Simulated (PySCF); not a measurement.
oxasilolan-5-one (C3H6O2Si), SMILES [SiH2]1OC(=O)CC1. Atoms are numbered in the order given.

```xyz
12

O     -2.1132     1.0311    -0.1338
C     -1.0676     0.4524    -0.0970
C     -0.8948    -1.0661     0.0579
C      0.5370    -1.4208     0.5086
Si     1.5076     0.0969    -0.0674
O      0.1301     1.0946    -0.2311
H     -1.1131    -1.4961    -0.9351
H     -1.6805    -1.4336     0.7333
H      0.5954    -1.4930     1.6069
H      0.8878    -2.3788     0.0993
H      2.1832    -0.0466    -1.3842
H      2.4368     0.6922     0.9249
```
Charge 0, spin multiplicity 1.

The structure is a stationary point at B3LYP-D3(BJ)/def2-SVP. The values are those of a single conformer.

These are PySCF with PBE/def2-TZVP values and carry that method's errors.

ESP charges are fitted to the potential on shells at 1.4 to 2.0 van der Waals radii. Atomic charges (e):

```csv
atom,ESP fit,Mulliken,meta-Löwdin,Löwdin,IAO
O1,-0.51,-0.22,-0.40,0.15,-0.41
C2,0.67,0.18,0.48,-0.51,0.49
C3,-0.17,-0.21,-0.27,-0.25,-0.33
C4,-0.24,-0.32,-0.46,-0.37,-0.57
Si5,0.43,0.34,0.80,0.26,0.95
O6,-0.39,-0.24,-0.53,0.17,-0.56
H7,0.09,0.13,0.14,0.16,0.17
H8,0.08,0.13,0.14,0.15,0.17
H9,0.10,0.13,0.13,0.15,0.16
H10,0.08,0.13,0.13,0.14,0.16
H11,-0.07,-0.02,-0.09,-0.03,-0.13
H12,-0.06,-0.02,-0.09,-0.03,-0.12
```

Give the Mayer and Wiberg (Löwdin basis) orders of the bonds. (An estimate is asked for; the answer gives what the named calculation found.)


```json
[
 {"bond": "O1–C2", "Mayer": "2.17", "Wiberg": "2.74"},
 {"bond": "C2–C3", "Mayer": "0.98", "Wiberg": "1.15"},
 {"bond": "C3–C4", "Mayer": "0.99", "Wiberg": "1.23"},
 {"bond": "C4–Si5", "Mayer": "1.00", "Wiberg": "1.12"},
 {"bond": "C2–O6", "Mayer": "1.17", "Wiberg": "1.65"},
 {"bond": "Si5–O6", "Mayer": "1.05", "Wiberg": "1.35"},
 {"bond": "C3–H7", "Mayer": "0.93", "Wiberg": "0.82"},
 {"bond": "C3–H8", "Mayer": "0.94", "Wiberg": "0.84"},
 {"bond": "C4–H9", "Mayer": "0.93", "Wiberg": "0.85"},
 {"bond": "C4–H10", "Mayer": "0.94", "Wiberg": "0.86"},
 {"bond": "Si5–H11", "Mayer": "0.93", "Wiberg": "0.93"},
 {"bond": "Si5–H12", "Mayer": "0.93", "Wiberg": "0.94"}
]
```
